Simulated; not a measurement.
An input meant for GeO₃H₂ (charge 0, singlet).

```yaml
crystal:
  periodic: [false, false, false]
  atoms:
    - {symbol: Ge, position_ang: [-0.036322, -0.441249, 0.272023]}
    - {symbol: O, position_ang: [1.436654, -0.169729, -0.445369]}
    - {symbol: O, position_ang: [-0.845423, 1.051364, 0.814598]}
    - {symbol: O, position_ang: [-1.662493, 0.255406, -0.497072]}
    - {symbol: H, position_ang: [1.279159, 0.649258, -1.206142]}
    - {symbol: H, position_ang: [0.072577, -1.650503, 1.384346]}
basis:
  gaussian: {orbitals: def2-mTZVPP}
hamiltonian: {xc: {name: HF}}
scf: {omitted_lower_state_checks: [starts]}
relax: {f_tol: 0.001, max_steps: 3}
```

```sh
$ dft run in.yaml --threads 4 --pin off --events-out ev --progress --plain --max-ram 3916MiB
```

It prints (some lines left out):

```
Functional definition: HF
1179 factors; integrals over basis functions are off by at most 3.0e-4 eV
mean field evaluation 1: about -62611.0688 eV, gradient 4.1e1 eV
mean field evaluation 2: about -62611.0805 eV, gradient 4.1e1 eV
mean field evaluation 4: about -62614.3381 eV, gradient 3.4e0 eV
mean field evaluation 8: about -62614.3732 eV, gradient 1.6e-1 eV
mean field -62614.37334031 eV, -2301.0357787096 hartree, gradient 1.6e-5 eV, S^2 0.000000; 0 other end points of the search recorded, 0 dependent functions left out
reference -62614.37334031 eV, -2301.0357787096 hartree; 29, 29 occupied and 89, 89 virtual orbitals, 1179 factors
relax step   1: F+E_penalty+E_count = -62614.37334031 eV  Δ(F+E_penalty+E_count) = +0.000e0 eV  max|allowed force component| = 5.741e0 eV/Å  Δτ_max = 0.0000 Å  (44 SCF iters, accepted)
1179 factors; integrals over basis functions are off by at most 3.8e-4 eV
mean field evaluation 16: about -62615.9122 eV, gradient 3.1e-1 eV
mean field -62615.91229188 eV, -2301.0923341367 hartree, gradient 2.0e-5 eV, S^2 0.000000; 0 other end points of the search recorded, 0 dependent functions left out
reference -62615.91229188 eV, -2301.0923341367 hartree; 29, 29 occupied and 89, 89 virtual orbitals, 1179 factors
relax step   2: F+E_penalty+E_count = -62615.91229188 eV  Δ(F+E_penalty+E_count) = -1.539e0 eV  max|allowed force component| = 2.150e0 eV/Å  Δτ_max = 0.1916 Å  (50 SCF iters, accepted)
1179 factors; integrals over basis functions are off by at most 5.8e-4 eV
mean field -62616.19132665 eV, -2301.1025884754 hartree, gradient 2.7e-5 eV, S^2 0.000000; 0 other end points of the search recorded, 0 dependent functions left out
reference -62616.19132665 eV, -2301.1025884754 hartree; 29, 29 occupied and 89, 89 virtual orbitals, 1179 factors
relax step   3: F+E_penalty+E_count = -62616.19132665 eV  Δ(F+E_penalty+E_count) = -2.790e-1 eV  max|allowed force component| = 1.250e0 eV/Å  Δτ_max = 0.0593 Å  (39 SCF iters, accepted)
Error: geometry relaxation did not converge after 3 steps: max|allowed force component| = 1.25e0 eV/Å (threshold 1.0e-3). Raise `relax.max_steps` over both its present limit and 3, loosen `relax.f_tol`, or start from a geometry closer to equilibrium. Where this run's directory can be resumed (`checkpoint.write`), a resume goes on for up to `relax.max_steps` more
```

Problem. What is wrong with this run?

Solution. The relaxation is allowed too few steps for its threshold. The SCF steps converged, but the relaxation ran out of steps.

The calculation behind this (6 atoms in its input) lasted 3.1 s of wall time on 4 threads of Arm Neoverse V2. The host was shared, so the time is rough. The program was a development build.
